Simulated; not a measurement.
Consider the substitution at a C–Si bond: `C[SiH2]N[SiH2]F` + `[O]=[Mo](=[O])([OH])[F]` → `C[O][Mo](=[O])(=[O])[F]` + `F[SiH2]N[SiH3]`.

Computed with an electronic-structure code on PBE0-D4/def2-TZVP structures; ΔE is electronic, products minus reactants. CCSD(T)/CBS is the MP2 limit (def2-TZVPP, def2-QZVPP) plus CCSD(T) − MP2 in def2-TZVPP, frozen cores. This one scheme is used for every species. DFT in def2-TZVPP. B3LYP here is the variant with VWN-RPA as its local correlation; programs differ in this. Elements past krypton have def2 core potentials. For Mo outer-core shells are correlated without core-valence functions, which leaves a few kJ/mol of doubt a bond. One conformer a species, not always the lowest.

```json
{"level": "r2SCAN-D4", "ΔE (kJ/mol)": "90.4", "difference from CCSD(T)/CBS": "0.3"}
{"level": "PBE0-D4", "ΔE (kJ/mol)": "90.4", "difference from CCSD(T)/CBS": "0.3"}
{"level": "B3LYP-D4", "ΔE (kJ/mol)": "82.1", "difference from CCSD(T)/CBS": "-8.0"}
{"level": "ωB97M-V", "ΔE (kJ/mol)": "92.5", "difference from CCSD(T)/CBS": "2.4"}
{"level": "B2PLYP", "ΔE (kJ/mol)": "83.7", "difference from CCSD(T)/CBS": "-6.4"}
{"level": "PBE", "ΔE (kJ/mol)": "86.9", "difference from CCSD(T)/CBS": "-3.2"}
{"level": "r2SCAN", "ΔE (kJ/mol)": "90.1", "difference from CCSD(T)/CBS": "0.0"}
{"level": "PBE0", "ΔE (kJ/mol)": "89.7", "difference from CCSD(T)/CBS": "-0.4"}
{"level": "B3LYP", "ΔE (kJ/mol)": "80.8", "difference from CCSD(T)/CBS": "-9.3"}
{"level": "SCS-MP2/def2-TZVPP", "ΔE (kJ/mol)": "83.9", "difference from CCSD(T)/CBS": "-6.2"}
{"level": "CCSD/def2-TZVPP", "ΔE (kJ/mol)": "86.9", "difference from CCSD(T)/CBS": "-3.2"}
{"level": "CCSD(T)/def2-TZVPP", "ΔE (kJ/mol)": "86.2", "difference from CCSD(T)/CBS": "-3.9"}
{"level": "MP2/def2-QZVPP", "ΔE (kJ/mol)": "92.9", "difference from CCSD(T)/CBS": "2.8"}
{"level": "SCS-MP2/def2-QZVPP", "ΔE (kJ/mol)": "86.4", "difference from CCSD(T)/CBS": "-3.7"}
{"level": "HF/CBS(def2)", "ΔE (kJ/mol)": "75.4", "difference from CCSD(T)/CBS": "-14.7"}
{"level": "MP2/CBS(def2)", "ΔE (kJ/mol)": "94.7", "difference from CCSD(T)/CBS": "4.6"}
{"level": "CCSD(T)/CBS", "ΔE (kJ/mol)": "90.1", "difference from CCSD(T)/CBS": "0"}
```

Largest T1 diagnostic among the species: 0.025, so the coupled-cluster value is less sure than usual.

In def2-TZVPP, CCSD(T) changes the Hartree–Fock value by +10.5 kJ/mol (the triples alone add −0.7 kJ/mol) and MP2 changes it by +15.1 kJ/mol.

CCSD(T)/CBS has its own doubt, a few kJ/mol and more with outer-core shells, so smaller differences from it don't rank the levels.

Wall-clock times of runs on species here (6 to 13 atoms): PBE0-D4/def2-TZVPP single point (4 runs), 3.3 to 4.1 s each on 2 to 4 threads; r2SCAN-D4/def2-TZVPP single point (4 runs), 5 to 6.5 s each on 2 to 4 threads; CCSD(T)/def2-QZVPP single point, 13 s on one NVIDIA H100 GPU, with 2 threads; wB97M-V/def2-TZVPP single point (4 runs), 12 to 16 s each on 2 to 4 threads; PBE0-D4/def2-TZVP relaxation (4 runs), 10 to 48 s each on 2 to 4 threads, plus one NVIDIA H100 GPU for one of the runs; CCSD(T)/def2-TZVPP single point (4 runs), 2 s to 8.4 min each on 2 to 4 threads, plus one NVIDIA H100 GPU for one of the runs. They ran on various AMD EPYC and Arm Neoverse processors. The hosts and some GPUs were shared, so the times are rough. The program was a development build.
